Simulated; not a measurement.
A set of 12 reactions (group exchange), with CCSD(T)/CBS values in kJ/mol:

```json
{"reaction": "`C[Te][AlH][SiH3]` + `CC=N` → `C[Te]C(C)=N` + `[AlH2][SiH3]`", "ΔE": "145.6"}
{"reaction": "`CSC#C[SeH]` + `FCS` → `FC(S)[SeH]` + `C#CSC`", "ΔE": "17.0"}
{"reaction": "`F/C=C/C(F)F` + `C=C` → `C=C/C=C\\F` + `FCF`", "ΔE": "-16.4"}
{"reaction": "`O[SiH](F)[SiH3]` + `CCl` → `O[SiH]([SiH3])CCl` + H–F", "ΔE": "146.4"}
{"reaction": "`CCB[SeH]` + `[AlH3]` → `CC[BH][AlH2]` + H₂Se", "ΔE": "123.1"}
{"reaction": "`CB[Te][AlH2]` + `CB[SiH2]C` → `C[SiH2][B](C)[AlH2]` + `CB[TeH]`", "ΔE": "135.8"}
{"reaction": "`C=C(F)B(O)F` + `[SiH3][SiH3]` → `OB(F)[SiH2][SiH3]` + `C=CF`", "ΔE": "31.6"}
{"reaction": "`CCCBO` + `[CH3][GeH3]` → `C[CH2][GeH2][CH3]` + `CBO`", "ΔE": "-31.6"}
{"reaction": "`CB(N)[TeH]` + `COC=S` → `COC(=S)[TeH]` + `CBN`", "ΔE": "74.7"}
{"reaction": "`C[Si](F)(F)C#N` + `C#C[SiH3]` → `C#C[SiH2]C#N` + `C[SiH](F)F`", "ΔE": "0.7"}
{"reaction": "`BC(F)OC#C` + `CN(C)C` → `BN(C)C` + `C#COC(C)F`", "ΔE": "-222.3"}
{"reaction": "`C[Si](O)(F)Cl` + `B/C=C(/O)F` → `B[Si](C)(F)Cl` + `O/C=C(\\O)F`", "ΔE": "289.2"}
```

Computed with an electronic-structure code on PBE0-D4/def2-TZVP structures; ΔE is electronic, products minus reactants. CCSD(T)/CBS adds triple-zeta CCSD(T) − MP2 to the extrapolated MP2 energy (def2 sets, frozen cores). This one scheme is used for every species. Double bonds are as drawn, so ΔE can hold a change between cis and trans. DFT in def2-TZVPP. def2 core potentials past Kr. For Ge, Se, Te outer-core shells are correlated without core-valence functions, which leaves a few kJ/mol of doubt a bond. Scalar relativity is left out up to krypton. Each species was taken in one conformer, which may not be the lowest.

(1) Give the mean, mean absolute and largest difference (level minus CCSD(T)/CBS, kJ/mol) for: PBE-D4, r2SCAN-D4, PBE0-D4, ωB97X-V, B2PLYP, PBE0, HF/def2-TZVPP, MP2/def2-TZVPP, SCS-MP2/def2-TZVPP, CCSD/def2-TZVPP, CCSD(T)/def2-TZVPP, HF/CBS(def2), MP2/CBS(def2), CCSD/CBS(def2). (Estimate.)

The largest T1 diagnostic in the set is 0.017, for `COC=S` (customary mark 0.02).

CCSD(T)/CBS is a level of theory with its own doubt, and the functionals carry their triple-zeta basis error, so these figures describe this set and don't rank the functionals.

Results:

(1) Computed: 
```
             level  mean  mean absolute  largest
            PBE-D4  -5.1            7.7    -14.9
         r2SCAN-D4   0.4            4.6     10.3
           PBE0-D4  -1.3            4.7     11.8
           ωB97X-V   0.9            4.3     -7.7
            B2PLYP   2.1            3.3     13.1
              PBE0  -0.2            4.8     13.3
     HF/def2-TZVPP  11.1           11.9     33.2
    MP2/def2-TZVPP   2.6            5.3     15.0
SCS-MP2/def2-TZVPP   2.7            4.2      7.3
   CCSD/def2-TZVPP   2.1            3.4      9.6
CCSD(T)/def2-TZVPP   0.6            1.7      5.4
      HF/CBS(def2)  11.1           12.1     35.7
     MP2/CBS(def2)   2.0            5.7     16.8
    CCSD/CBS(def2)   1.5            2.0      5.8
```

Wall times of runs on species here (2 to 15 atoms): PBE-D4/def2-TZVPP single point (48 runs), 0.2 to 15 s each on 2 to 4 threads; PBE0-D4/def2-TZVPP single point (48 runs), 0.15 to 19 s each on 2 to 4 threads; r2SCAN-D4/def2-TZVPP single point (48 runs), 0.5 to 23 s each on 2 to 4 threads; PBE0-D4/def2-TZVP relaxation (48 runs), 0.76 s to 7.6 min each on 2 to 4 threads; PBE0-D4/def2-TZVP vibrational analysis (33 runs), 1.2 s to 5.3 min each on 2 to 4 threads; CCSD(T)/def2-TZVPP single point (48 runs), 0.25 s to 18 min each on 2 to 4 threads, plus one NVIDIA H100 GPU for one of the runs. They ran on various AMD EPYC, Arm Neoverse and Intel Xeon processors (where recorded). Some hosts and some GPUs were shared, and the program was a development build.
